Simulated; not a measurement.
Reactions of CH3Cl2InS, SMILES `C[S][In]([Cl])[Cl]`.

Calculated with an electronic-structure code (gas phase, PBE0-D4/def2-TZVP geometries, no zero-point term in ΔE). CCSD(T)/CBS adds triple-zeta CCSD(T) − MP2 to the extrapolated MP2 energy (def2 sets, frozen cores). This one scheme is used for every species. Functionals use def2-TZVPP. def2 core potentials past Kr. For I, In, Se outer-core shells are correlated without core-valence functions, which leaves a few kJ/mol of doubt a bond. Scalar relativity is left out up to krypton. One conformer a species, not always the lowest.

```json
{"reaction": "`C[S][In]([Cl])[Cl]` + H₂ → `[Cl][InH][Cl]` + CH₃SH", "ωB97X-V (kJ/mol)": "53", "LDA (SPW92) (kJ/mol)": "54", "CCSD(T)/CBS(def2) (kJ/mol)": "65"}
{"reaction": "`C[S][In]([Cl])[Cl]` + `N[SiH](F)Cl` → `C[Si](N)(F)Cl` + `[SH][In]([Cl])[Cl]`", "ωB97X-V (kJ/mol)": "-71", "LDA (SPW92) (kJ/mol)": "-73", "CCSD(T)/CBS(def2) (kJ/mol)": "-69"}
{"reaction": "`C[S][In]([Cl])[Cl]` + HI → `[Cl][In]([Cl])[I]` + CH₃SH", "ωB97X-V (kJ/mol)": "-53", "LDA (SPW92) (kJ/mol)": "-43", "CCSD(T)/CBS(def2) (kJ/mol)": "-55"}
{"reaction": "`C[S][In]([Cl])[Cl]` + `C#CC=C` → `C#CC(=C)C` + `[SH][In]([Cl])[Cl]`", "ωB97X-V (kJ/mol)": "-30", "LDA (SPW92) (kJ/mol)": "-34", "CCSD(T)/CBS(def2) (kJ/mol)": "-28"}
{"reaction": "`C[S][In]([Cl])[Cl]` + H₂Se → `[Cl][In]([Cl])[SeH]` + CH₃SH", "ωB97X-V (kJ/mol)": "-25", "LDA (SPW92) (kJ/mol)": "-22", "CCSD(T)/CBS(def2) (kJ/mol)": "-25"}
{"reaction": "`C[S][In]([Cl])[Cl]` + `CC(C)N` → `CC(C)[NH][In]([Cl])[Cl]` + CH₃SH", "ωB97X-V (kJ/mol)": "71", "LDA (SPW92) (kJ/mol)": "72", "CCSD(T)/CBS(def2) (kJ/mol)": "69"}
```

Largest T1 diagnostic: 0.013, for `CC(C)[NH][In]([Cl])[Cl]`.

Wall-clock times of runs on species here (2 to 15 atoms): PBE0-D4/def2-TZVPP single point (15 runs), 0.05 to 11 s each on 2 to 4 threads, plus one NVIDIA H100 GPU for one of the runs; CCSD(T)/def2-TZVPP single point (15 runs), 0.1 s to 5.2 min each on 2 to 4 threads, plus one NVIDIA H100 GPU for one of the runs. They ran on various AMD EPYC, Arm Neoverse and Intel Xeon processors (where recorded). Some hosts and some GPUs were shared with other jobs. The program was a development build.
